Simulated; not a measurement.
All-electron atom: the bohrium ion Bh2+ in [Rn] 5f14 6d3 7s2 (not the ground configuration).

Method: Dirac Kohn-Sham, LDA (Slater exchange, Perdew-Wang correlation), spin-unpolarised, spherical densities, point nucleus; open shells fill j = l - 1/2 first; computed with a radial shooting solver on a logarithmic mesh with Libxc functionals.

Energy parts (Ry):
| part | energy |
|---|---|
| total | -83727.9718 |
| kinetic | 115653.0166 |
| electron-nucleus | -228283.5585 |
| Hartree | 30144.7924 |
| exchange-correlation | -1242.2222 |

Orbitals (lengths in bohr, moments of r in powers of bohr; <r^-3> diverges for s and p1/2; r(90%) holds 90 % of the orbital's charge):
[
 {"orbital": "1s1/2", "occ.": "2", "eigenvalue (Ry)": "-12499.38", "<r^-3>": "-", "<r^2>": "0.0001636", "r(90%)": "0.0201", "small-component weight": "1.85e-01"},
 {"orbital": "2s1/2", "occ.": "2", "eigenvalue (Ry)": "-2485.407", "<r^-3>": "-", "<r^2>": "0.002348", "r(90%)": "0.0704", "small-component weight": "4.51e-02"},
 {"orbital": "2p1/2", "occ.": "2", "eigenvalue (Ry)": "-2405.234", "<r^-3>": "-", "<r^2>": "0.001553", "r(90%)": "0.0600", "small-component weight": "4.52e-02"},
 {"orbital": "2p3/2", "occ.": "4", "eigenvalue (Ry)": "-1787.010", "<r^-3>": "62040", "<r^2>": "0.002706", "r(90%)": "0.0767", "small-component weight": "3.52e-02"},
 {"orbital": "3s1/2", "occ.": "2", "eigenvalue (Ry)": "-657.4878", "<r^-3>": "-", "<r^2>": "0.01543", "r(90%)": "0.172", "small-component weight": "1.57e-02"},
 {"orbital": "3p1/2", "occ.": "2", "eigenvalue (Ry)": "-621.6617", "<r^-3>": "-", "<r^2>": "0.01363", "r(90%)": "0.164", "small-component weight": "1.57e-02"},
 {"orbital": "3p3/2", "occ.": "4", "eigenvalue (Ry)": "-473.6881", "<r^-3>": "16480", "<r^2>": "0.01963", "r(90%)": "0.195", "small-component weight": "1.27e-02"},
 {"orbital": "3d3/2", "occ.": "4", "eigenvalue (Ry)": "-421.6474", "<r^-3>": "2978", "<r^2>": "0.01444", "r(90%)": "0.173", "small-component weight": "1.26e-02"},
 {"orbital": "3d5/2", "occ.": "6", "eigenvalue (Ry)": "-395.0372", "<r^-3>": "2062", "<r^2>": "0.01598", "r(90%)": "0.181", "small-component weight": "1.20e-02"},
 {"orbital": "4s1/2", "occ.": "2", "eigenvalue (Ry)": "-183.3780", "<r^-3>": "-", "<r^2>": "0.06974", "r(90%)": "0.356", "small-component weight": "6.04e-03"},
 {"orbital": "4p1/2", "occ.": "2", "eigenvalue (Ry)": "-166.6943", "<r^-3>": "-", "<r^2>": "0.06834", "r(90%)": "0.355", "small-component weight": "5.93e-03"},
 {"orbital": "4p3/2", "occ.": "4", "eigenvalue (Ry)": "-125.3079", "<r^-3>": "4716", "<r^2>": "0.09310", "r(90%)": "0.413", "small-component weight": "4.78e-03"},
 {"orbital": "4d3/2", "occ.": "4", "eigenvalue (Ry)": "-100.3846", "<r^-3>": "826.6", "<r^2>": "0.08917", "r(90%)": "0.411", "small-component weight": "4.56e-03"},
 {"orbital": "4d5/2", "occ.": "6", "eigenvalue (Ry)": "-93.41857", "<r^-3>": "552.9", "<r^2>": "0.09637", "r(90%)": "0.426", "small-component weight": "4.31e-03"},
 {"orbital": "4f5/2", "occ.": "6", "eigenvalue (Ry)": "-60.58661", "<r^-3>": "147.9", "<r^2>": "0.08414", "r(90%)": "0.412", "small-component weight": "3.96e-03"},
 {"orbital": "4f7/2", "occ.": "8", "eigenvalue (Ry)": "-58.57798", "<r^-3>": "135.2", "<r^2>": "0.08735", "r(90%)": "0.419", "small-component weight": "3.86e-03"},
 {"orbital": "5s1/2", "occ.": "2", "eigenvalue (Ry)": "-46.11549", "<r^-3>": "-", "<r^2>": "0.2751", "r(90%)": "0.698", "small-component weight": "2.22e-03"},
 {"orbital": "5p1/2", "occ.": "2", "eigenvalue (Ry)": "-38.97856", "<r^-3>": "-", "<r^2>": "0.2894", "r(90%)": "0.720", "small-component weight": "2.10e-03"},
 {"orbital": "5p3/2", "occ.": "4", "eigenvalue (Ry)": "-27.53499", "<r^-3>": "1294", "<r^2>": "0.3937", "r(90%)": "0.840", "small-component weight": "1.64e-03"},
 {"orbital": "5d3/2", "occ.": "4", "eigenvalue (Ry)": "-17.45535", "<r^-3>": "200.4", "<r^2>": "0.4570", "r(90%)": "0.918", "small-component weight": "1.41e-03"},
 {"orbital": "5d5/2", "occ.": "6", "eigenvalue (Ry)": "-15.80717", "<r^-3>": "130.9", "<r^2>": "0.4966", "r(90%)": "0.957", "small-component weight": "1.31e-03"},
 {"orbital": "5f5/2", "occ.": "6", "eigenvalue (Ry)": "-4.25896", "<r^-3>": "23.13", "<r^2>": "0.7948", "r(90%)": "1.26", "small-component weight": "8.58e-04"},
 {"orbital": "5f7/2", "occ.": "8", "eigenvalue (Ry)": "-3.95775", "<r^-3>": "20.61", "<r^2>": "0.8393", "r(90%)": "1.30", "small-component weight": "8.19e-04"},
 {"orbital": "6s1/2", "occ.": "2", "eigenvalue (Ry)": "-8.65868", "<r^-3>": "-", "<r^2>": "1.232", "r(90%)": "1.49", "small-component weight": "5.95e-04"},
 {"orbital": "6p1/2", "occ.": "2", "eigenvalue (Ry)": "-6.31929", "<r^-3>": "-", "<r^2>": "1.462", "r(90%)": "1.63", "small-component weight": "5.01e-04"},
 {"orbital": "6p3/2", "occ.": "4", "eigenvalue (Ry)": "-4.24572", "<r^-3>": "218.2", "<r^2>": "2.167", "r(90%)": "2.00", "small-component weight": "3.39e-04"},
 {"orbital": "6d3/2", "occ.": "3", "eigenvalue (Ry)": "-1.76211", "<r^-3>": "19.16", "<r^2>": "4.073", "r(90%)": "2.82", "small-component weight": "1.77e-04"},
 {"orbital": "6d5/2", "occ.": "0", "eigenvalue (Ry)": "-1.61038", "<r^-3>": "11.80", "<r^2>": "4.589", "r(90%)": "3.00", "small-component weight": "1.56e-04"},
 {"orbital": "7s1/2", "occ.": "2", "eigenvalue (Ry)": "-1.74735", "<r^-3>": "-", "<r^2>": "7.208", "r(90%)": "3.62", "small-component weight": "1.02e-04"}
]

The highest occupied level is 7s1/2 at -23.774 eV. Summed over all electrons, <r^2> = 62.78 bohr^2, which gives a Langevin (diamagnetic) susceptibility term of -49.7 x 10^-6 cm^3/mol. The density falls to 0.001 e/bohr^3 at r = 4.10 bohr.

The calculation behind this took 0.25 s of wall time on one thread (processor not recorded).
